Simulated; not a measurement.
Ts, 117 electrons, occupied as [Rn] 5f14 6d10 7s2 7p4 7d1 (a chosen configuration; the ground configuration is not known). Method: non-relativistic Kohn-Sham, HCTH/407, spin-unpolarised, spherical densities, point nucleus; relativity is left out, which matters for an element this heavy; computed with a radial shooting solver on a logarithmic mesh with Libxc functionals.

Local quantities along the radius. ELF = 1/(1 + alpha^2) is the electron localisation function; alpha = (tau - tau_W)/tau_unif compares the Pauli kinetic energy density with that of the uniform gas; s = |grad rho|/(2 (3 pi^2)^(1/3) rho^(4/3)) is the reduced gradient; 4 pi r^2 rho is in e/bohr.

| r (bohr) | ELF | alpha | s | 4 pi r^2 rho |
|---|---|---|---|---|
| 0.0007229 | 0.999 | 0.02662 | 0.3801 | 6.457 |
| 0.001028 | 0.999 | 0.02930 | 0.3892 | 12.16 |
| 0.00145 | 0.999 | 0.03347 | 0.4019 | 21.92 |
| 0.002062 | 0.998 | 0.04061 | 0.4209 | 38.41 |
| 0.002908 | 0.997 | 0.05310 | 0.4481 | 62.75 |
| 0.004135 | 0.994 | 0.07830 | 0.4889 | 95.47 |
| 0.005833 | 0.983 | 0.1332 | 0.5464 | 128.8 |
| 0.008294 | 0.928 | 0.2781 | 0.6221 | 150.9 |
| 0.0117 | 0.695 | 0.6626 | 0.6710 | 151.3 |
| 0.01664 | 0.365 | 1.318 | 0.5408 | 144.9 |
| 0.02365 | 0.438 | 1.132 | 0.2887 | 170.1 |
| 0.03337 | 0.681 | 0.6846 | 0.2958 | 218.2 |
| 0.04744 | 0.583 | 0.8454 | 0.4033 | 220.5 |
| 0.06692 | 0.403 | 1.218 | 0.2819 | 205.0 |
| 0.09516 | 0.632 | 0.7632 | 0.2534 | 234.4 |
| 0.1342 | 0.462 | 1.079 | 0.3658 | 193.8 |
| 0.1909 | 0.534 | 0.9337 | 0.1838 | 185.4 |
| 0.2692 | 0.641 | 0.7490 | 0.4535 | 146.8 |
| 0.3828 | 0.298 | 1.533 | 0.2124 | 79.16 |
| 0.54 | 0.712 | 0.6359 | 0.3337 | 84.21 |
| 0.7678 | 0.334 | 1.413 | 0.5033 | 38.09 |
| 1.083 | 0.655 | 0.7259 | 0.4052 | 25.43 |
| 1.54 | 0.441 | 1.125 | 0.7634 | 10.93 |
| 2.172 | 0.364 | 1.323 | 0.6465 | 4.526 |
| 3.089 | 0.671 | 0.7005 | 0.9518 | 2.251 |
| 4.357 | 0.169 | 2.217 | 1.738 | 0.6053 |
| 6.195 | 0.018 | 7.339 | 1.844 | 0.1592 |
| 8.739 | 0.014 | 8.384 | 1.971 | 0.06812 |
| 12.43 | 0.007 | 12.10 | 2.963 | 0.02570 |
| 17.53 | 0.001 | 41.42 | 11.74 | 0.002873 |

On this mesh the ELF has minima near r = 0.020, 0.067, 0.16, 0.38, 0.77, 1.8 bohr, which separate the shells, and maxima near 0.040 (0.68), 0.095 (0.63), 0.23 (0.69), 0.54 (0.71), 1.1 (0.65), 3.1 (0.67).

Self-consistent cycle (total energy in hartree, residual of the potential): 1: -45427.84512, 9e+00; 2: -45431.23993, 4e+00; 3: -45431.94068, 1e+00; 4: -45431.94711, 1e-01; 5: -45431.94791, 6e-03; 6: -45431.94794, 1e-03; 7: -45431.94795, 8e-04; 8: -45431.94795, 3e-04; 9: -45431.94795, 3e-04; 10: -45431.94795, 7e-05; 11: -45431.94795, 5e-05; 12: -45431.94795, 1e-05; 13: -45431.94795, 3e-06; 14: -45431.94795, 2e-06; 15: -45431.94795, 8e-07; 16: -45431.94795, 3e-07; 17: -45431.94795, 5e-08; 18: -45431.94795, 1e-08.

Time and hardware: the calculation behind this took 0.28 s of wall time on one thread (processor not recorded).
